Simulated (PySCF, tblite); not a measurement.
Isomers of C3H9ClOSi3. Calculated harmonic vibrations of the isolated species, GFN2-xTB (tblite), most abundant isotopes, no scaling. This tight-binding method is rough: wavenumbers can miss measured ones by several per cent, in bad cases by 10 to 20. Modes of hydrogen on silicon can be 10 to 20 % off. One conformer each.

Electronic energies: PBE0/pcSseg-1 single points on the GFN2-xTB geometries (PySCF, gas phase).

```tsv
SMILES	electronic energy, lowest = 0 (kcal/mol)
C=C1[SiH2]O[Si@@]1(C)[SiH2]Cl	20.6
C=C1[SiH2]O[Si@](C)(Cl)[SiH2]1	0.0
C=C1[SiH2]O[SiH2][Si@]1(C)Cl	5.3
```

Q: How do GFN2-xTB zero-point energies change the relative energies?

A: 
```json
{"SMILES": "C=C1[SiH2]O[Si@](C)(Cl)[SiH2]1", "ZPE (kcal/mol)": "67.6", "of it from modes above 1550 cm⁻¹": "36.9", "electronic (kcal/mol)": "0.0", "with ZPE, lowest = 0 (kcal/mol)": "0.0", "lowest mode (cm⁻¹)": "32", "rings": "1"}
{"SMILES": "C=C1[SiH2]O[SiH2][Si@]1(C)Cl", "ZPE (kcal/mol)": "67.8", "of it from modes above 1550 cm⁻¹": "37.0", "electronic (kcal/mol)": "5.3", "with ZPE, lowest = 0 (kcal/mol)": "5.4", "lowest mode (cm⁻¹)": "30", "rings": "1"}
{"SMILES": "C=C1[SiH2]O[Si@@]1(C)[SiH2]Cl", "ZPE (kcal/mol)": "67.2", "of it from modes above 1550 cm⁻¹": "37.1", "electronic (kcal/mol)": "20.6", "with ZPE, lowest = 0 (kcal/mol)": "20.2", "lowest mode (cm⁻¹)": "23", "rings": "1"}
```

The zero-point energies span 0.6 kcal/mol, from `C=C1[SiH2]O[Si@@]1(C)[SiH2]Cl` to `C=C1[SiH2]O[SiH2][Si@]1(C)Cl`. The order is unchanged.

Q: And how do the electronic energies of GFN2-xTB itself compare?

A: `C=C1[SiH2]O[Si@](C)(Cl)[SiH2]1` 2.5; `C=C1[SiH2]O[SiH2][Si@]1(C)Cl` 0.0; `C=C1[SiH2]O[Si@@]1(C)[SiH2]Cl` 19.8 kcal/mol, lowest = 0. Against the energies above, taken from the same isomer `C=C1[SiH2]O[Si@](C)(Cl)[SiH2]1`, the largest difference is 7.8 kcal/mol.

Wall-clock times with 17 atoms in the input: PBE0/pcSseg-1 NMR shielding in PySCF (3 runs), 52 to 87 s each. They ran on one thread of Intel Xeon or Intel Xeon at 2.7 GHz. The hosts were shared with other jobs.
